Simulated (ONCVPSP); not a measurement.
## Pseudopotentials across the periodic table

Generated with ld1.x 7.5 (TM, RRKJ, ultrasoft, PAW), atompaw 4.2 or ONCVPSP 4.0.1. The cutoff is in Ry: for ld1.x and atompaw files where the sum of valence levels is converged to 10 mRy in a Bessel basis, for ONCV files where the hardest occupied wave has 1 mHa per electron of residual kinetic energy. The error is the largest all-electron minus pseudo excitation energy over each file’s own four to seven test configurations (ionisations up to +4, promotions, holes and added fractions of an electron), all of which were solved. The labels leave out finer settings (local radius, basis sizes, second energies), which also bear on the numbers. Spin-polarised tests are not counted. The rows are a selection from randomly drawn settings: files with unsolved tests, undetermined cutoffs or missed reference levels are left out.

A true bound ghost makes a file unfit for plane-wave use even where its test errors are small: the radial tests pick states by their node count and pass the ghost by.

```tsv
element	potential	cutoff (Ry)	largest error (meV)	bound ghosts
S	ONCV, PBE, scalar-relativistic, rc 1.45/1.15 (sp), local smoothed, core correction yes, reference 3s2 3p3, qcut 3.6/6.4, projectors 3/2	261	+21	p
Cr	ONCV, PW91, fully relativistic, rc 1.30/1.15/2.15 (spd), local smoothed, core correction no, reference 3s2 3p6 3d5 4s0.5, qcut 11.5/14.2/7.9, projectors 2/2/1	91	+3.9	none
Mo	ONCV, LDA (Perdew-Zunger), scalar-relativistic, rc 3.00/2.40/2.05 (spd), local smoothed, core correction no, reference 4d5 5s1, qcut 2.3/3.7/9.2, projectors 2/2/3	41	+38	p
W	ONCV, PBE, scalar-relativistic, rc 1.80/1.85/2.30/0.55 (spdf), local f, core correction no, reference 4f14 5s2 5p6 5d4 6s1 6p1, qcut 7.5/8.3/5.6/22.5, projectors 2/2/3/0	1304	-313	s, p, d
Ir	ONCV, PBE, scalar-relativistic, rc 2.50/2.65/2.15 (spd), local smoothed, core correction no, reference 5d7 6s2, qcut 2.1/3.7/7.8, projectors 2/2/1	36	+62	none
```

(1) Fill in the row for Li: ONCV, PBE, scalar-relativistic, rc 1.35/1.05/1.50 (spd), local smoothed, core correction no, reference 1s2 2s1, qcut 9.3/8.8/7.2, projectors 2/2/2.

(2) Fill in the row for Fr: ONCV, PBEsol, scalar-relativistic, rc 2.60/3.50/3.65 (spd), local smoothed, core correction yes, reference 6s2 6p6 7s1, qcut 5.5/3.6/2.4, projectors 2/3/1.

(3) Fill in the row for Bi: ONCV, BLYP, scalar-relativistic, rc 1.90/1.90/1.35 (spd), local smoothed, core correction yes, reference 5d10 6s2 6p2, qcut 2.7/4.8/7.2, projectors 2/2/2.

## Answers

(1) cutoff 58 Ry, largest error +1488 meV, bound ghosts: none.

(2) cutoff 18 Ry, largest error -41 meV, bound ghosts: none.

(3) cutoff 77 Ry, largest error -27 meV, bound ghosts: p.

Time and hardware: 8 timed runs behind this took 2.3 to 6.2 s of wall time each (median 4.1 s), on one thread (processor not recorded).
